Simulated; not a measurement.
`C#C[SiH2][AlH][Cl]` + H₂S → `C#C[SiH2]S` + `[AlH2][Cl]` at 600 K and 1 bar (cleavage of the Si–Al bond).

Isolated molecules relaxed with PBE0-D4/def2-TZVP; ΔE leaves out vibrations. CCSD(T)/CBS adds triple-zeta CCSD(T) − MP2 to the extrapolated MP2 energy (def2 sets, frozen cores). This one scheme is used for every species. Each species was taken in one conformer, which may not be the lowest.

```csv
species,CCSD(T)/CBS energy (Eh),H − E (kJ/mol),S (J/(mol·K))
`C#C[SiH2][AlH][Cl]`,-1069.38528,182.9,482.1
H₂S,-398.97279,60.8,230.9
`C#C[SiH2]S`,-765.33192,173.2,403.3
`[AlH2][Cl]`,-703.04476,67.3,293.7
```

H − E and S are ideal-gas, rigid-rotor, harmonic terms from PBE0-D4/def2-TZVP, for one conformer and one mirror image of each species. 1 Eh = 2625.50 kJ/mol, R = 8.31446 J/(mol·K).

Q: By hand: ΔE, ΔH, ΔS and ΔG.

A: ΔE = (-765.33192) + (-703.04476) − (-1069.38528) − (-398.97279) = -0.01861 Eh = -48.9 kJ/mol. Δ(H − E) = 173.2 + 67.3 − 182.9 − 60.8 = -3.2, so ΔH = -52.1 kJ/mol. ΔS = 403.3 + 293.7 − 482.1 − 230.9 = -16.0 J/(mol·K). ΔG = -52.1 − 600 × (-16.0)/1000 = -42.5 kJ/mol.

Q: By hand: the equilibrium constant, and the temperature at which ΔG would vanish if ΔH and ΔS stayed fixed.

A: log₁₀ K = −ΔG/(RT ln 10) = 3.7. ΔG = 0 at ΔH/ΔS = 3256 K, far beyond where these terms or the molecules hold.

ΔH outweighs TΔS. A doubt of 5 kJ/mol in ΔE shifts log₁₀ K by 0.4 here. Other conformers and mirror images would add mixing entropy, several J/(mol·K) or more a flexible species. Modes under 60 cm⁻¹, often nearly free rotors, make the harmonic entropy too high. These are equilibria of isolated gas molecules and say nothing of rates. Largest T1 diagnostic: 0.012 (customary marks: 0.02 for closed shells, 0.045 for open ones).

Wall times of runs on species here (3 to 9 atoms): PBE0-D4/def2-TZVP relaxation (4 runs), 0.6 s to 2.3 min each; PBE0-D4/def2-TZVP vibrational analysis (4 runs), 2.9 s to 2 min each. They ran on 2 to 4 threads of Arm Neoverse V1 (where recorded). Some hosts were shared, and the program was a development build.
